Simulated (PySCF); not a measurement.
Gas-phase equilibrium of 1 mol NF3, 3.1 mol H2O at 1800 K and 1.01 bar, among 26 species (NH, O2, F2, N2, O, NO, F, HO2, HOF, H2O, H, FO, H2O2, O3, HF, H2, N2H2, NH2OH, N, N2O, NH3, F2O, NO2, NF3, NH2, OH). Only gases are allowed; each row takes one source of thermochemistry for all species, and Cantera finds the minimum.

Energies from PySCF, thermal terms from the rigid-rotor harmonic-oscillator model, ideal gas at 1 bar. Table values come from the NASA 1993 polynomials. † marks an energy on the PBE0/def2-TZVP geometry and frequencies. Open shells (unrestricted) among the columns below: O2 (multiplicity 3), NO (multiplicity 2, electronic degeneracy 4), OH (multiplicity 2, electronic degeneracy 4); the rest are closed-shell singlets. Spin-orbit splitting is ignored; it lowers the true energy and changes the entropy of NO, OH. The harmonic model lacks anharmonicity and excited electronic states, which grow with temperature; levels with a mode under 35 cm⁻¹ are left out. The table's entry may be an old estimate for OH (not checked at source).

Molecules larger than those listed are left out. Also missing: (HF)n, which can matter at low temperature or high pressure. Table species left out: FO2, HNO, HNO2, HNO3, H2F2, H3F3, H4F4, NF, NF2, NO3, N2H4.

Mole fractions:

| thermochemistry | x HF | x H2O | x O2 | x N2 | x NO | x OH |
|---|---|---|---|---|---|---|
| table | 0.51 | 0.27 | 0.13 | 0.085 | 0.0011 | 0.0010 |
| PBE/def2-TZVP† | 0.51 | 0.27 | 0.13 | 0.085 | 0.0012 | 0.00043 |
| PBE0/def2-QZVP† | 0.51 | 0.27 | 0.13 | 0.085 | 0.0012 | 0.0014 |
| PBE0/def2-SVP† | 0.51 | 0.27 | 0.13 | 0.085 | 0.0016 | 0.0011 |
| r2SCAN/def2-TZVP† | 0.51 | 0.27 | 0.13 | 0.085 | 0.00089 | 0.0014 |
| LDA/def2-TZVP† | 0.51 | 0.27 | 0.13 | 0.085 | 0.00096 | 2.9e-5 |
| ωB97M-V/def2-TZVP† | 0.51 | 0.27 | 0.13 | 0.085 | 0.0010 | 0.0013 |
The most sensitive of these is OH: it spans a factor of 10^1.7 over these rows; at this temperature one factor of ten is RT ln 10 = 34 kJ/mol.
